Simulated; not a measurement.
Consider the substitution at a C–C bond: `C=C(C)[SiH3]` + `NBF` → `C=C([SiH3])NBF` + CH₄.

Gas-phase electronic energies from the program, PBE0-D4/def2-TZVP geometries. CCSD(T)/CBS is the MP2 limit (def2-TZVPP, def2-QZVPP) plus CCSD(T) − MP2 in def2-TZVPP, frozen cores. This one scheme is used for every species. One conformer a species, not always the lowest.

```json
{"species": "`C=C(C)[SiH3]`", "CCSD(T)/CBS(def2) energy (Eh)": "-408.02495"}
{"species": "`NBF`", "CCSD(T)/CBS(def2) energy (Eh)": "-181.19761"}
{"species": "`C=C([SiH3])NBF`", "CCSD(T)/CBS(def2) energy (Eh)": "-548.75790"}
{"species": "CH₄", "CCSD(T)/CBS(def2) energy (Eh)": "-40.46206"}
```

Task: Work out ΔE.

Result: ΔE = (-548.75790) + (-40.46206) − (-408.02495) − (-181.19761) = 0.00260 Eh = +6.8 kJ/mol.

Largest T1 diagnostic among the species: 0.013.

From PBE to PBE0 (25 % exact exchange), in def2-TZVPP and without D4, ΔE moves by +3.1 kJ/mol. The D4 term adds −4.1 kJ/mol with B3LYP and −2.4 kJ/mol with PBE0; it sums over pairs of atoms, weighted by their polarisabilities, and B3LYP, whose exchange is more repulsive, gets the larger term.

B3LYP here is the variant with VWN-RPA as its local correlation; programs differ in this.

Wall-clock times of runs on species here (5 to 13 atoms): PBE0-D4/def2-TZVPP single point (4 runs), 0.25 to 4.3 s each; CCSD(T)/def2-TZVPP single point (4 runs), 0.55 s to 17 min each. They ran on 2 to 4 threads of Arm Neoverse V2 or Intel Xeon Platinum 8375C (where recorded). Some hosts were shared, so the times are rough. The program was a development build.
